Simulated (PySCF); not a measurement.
The PySCF input:
```python
from pyscf import gto, scf, mp

mol = gto.Mole()
mol.atom = '''
    C     0.454427    1.883593    0.885180
    N     0.768514    0.831751    0.329720
    C    -0.056209   -0.255693   -0.120751
    C     0.424856   -1.513752    0.611283
    C     0.183736   -0.403433   -1.627605
    C    -1.544270   -0.012277    0.160224
    H     1.199654    2.612975    1.166640
    H     0.265635   -1.409425    1.682180
    H    -0.121394   -2.384265    0.257821
    H     1.486347   -1.667790    0.433338
    H    -0.365839   -1.258631   -2.011949
    H    -0.147110    0.491203   -2.150314
    H     1.243041   -0.547403   -1.825851
    H    -1.705504    0.111844    1.228356
    H    -1.874938    0.892059   -0.344896
    H    -2.134721   -0.853451   -0.193346
'''
mol.basis = 'sto-3g'
mol.charge = 0
mol.spin = 1
mol.verbose = 4
mol.build()

mf = scf.UHF(mol)
mf.kernel()

pt = mp.MP2(mf)
pt.kernel()
print('E(MP2) = %.10f' % pt.e_tot)
mf.analyze()
```

### Question
What does this run give for the MP2 correlation energy, SCF-reference <S^2>, SCF-reference dipole moment, SCF-reference HOMO energy, number of basis functions?

### Answer

```yaml
MP2 correlation energy: -0.2995 Eh
SCF-reference <S^2>: 0.975
SCF-reference dipole moment: 0.95 D
SCF-reference HOMO energy: -6.85 eV
number_of_basis_functions: 40
```

These values belong to the state on which the SCF converged, which isn't shown to be the lowest.
